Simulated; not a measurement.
Input (PBE0/def2-QZVPP): A basis named .json is the Basis Set Exchange file of that set.

Input:
```yaml
crystal:
  periodic: [false, false, false]
  atoms:
    - {symbol: C, position_ang: [-2.77088046, -0.52147517, -0.39726479]}
    - {symbol: C, position_ang: [-1.57229449, 0.05967061, 0.25603450]}
    - {symbol: C, position_ang: [-0.29212937, -0.10046738, -0.56599864]}
    - {symbol: C, position_ang: [0.94713321, 0.44985907, 0.12188031]}
    - {symbol: C, position_ang: [2.18495583, 0.36143217, -0.75963431]}
    - {symbol: O, position_ang: [1.12232143, -0.30253991, 1.32834745]}
    - {symbol: H, position_ang: [-3.76666002, -0.21408892, -0.10888405]}
    - {symbol: H, position_ang: [-2.67936964, -1.36512490, -1.06908985]}
    - {symbol: H, position_ang: [-1.40705397, -0.40814687, 1.23773588]}
    - {symbol: H, position_ang: [-1.74126359, 1.12162099, 0.47210711]}
    - {symbol: H, position_ang: [-0.40965414, 0.40434291, -1.52867640]}
    - {symbol: H, position_ang: [-0.12371593, -1.16097177, -0.77907123]}
    - {symbol: H, position_ang: [0.76532595, 1.50355441, 0.37917854]}
    - {symbol: H, position_ang: [3.06465689, 0.74861962, -0.23894815]}
    - {symbol: H, position_ang: [2.05575464, 0.94628371, -1.67265712]}
    - {symbol: H, position_ang: [2.38013377, -0.67678707, -1.03485562]}
    - {symbol: H, position_ang: [1.90256626, 0.02690149, 1.78627883]}
basis:
  gaussian:
    orbitals: def2-QZVPP.json
hamiltonian:
  xc: {name: PBE0}
magnetization: {spin_polarized: true, initial_magnetization: 1}
```

End of the output:

```
WARN dft: RAYON_NUM_THREADS=12 ignored (pool sized by the plan → 12); use --threads N
Functional definition: PBE0
integrals: 1.29 GiB planned
1739 factors; their error is unknown
0.87 GiB of the device are held for the grids
5.94 GiB of device memory are held for the factors and their scratch space
mean field: 9.78 GiB planned
mean field evaluation 1: about -7390.9189 eV, gradient 5.5e1 eV
mean field evaluation 2: about -7383.6635 eV, gradient 6.8e1 eV
mean field evaluation 4: about -7404.5105 eV, gradient 4.1e0 eV
mean field evaluation 8: about -7404.5701 eV, gradient 7.4e-2 eV
mean field evaluation 16: about -7404.5656 eV, gradient 7.1e-4 eV
mean field -7404.56563571 eV, -272.1127681175 hartree, gradient 9.9e-6 eV, S^2 0.755013; 0 other end points of the search recorded, 0 dependent functions left out
reference -7404.56568185 eV, -272.1127698133 hartree; 25, 24 occupied and 647, 648 virtual orbitals, 1739 factors
Total energy: -7404.56568185 eV, -272.1127698133 hartree
```
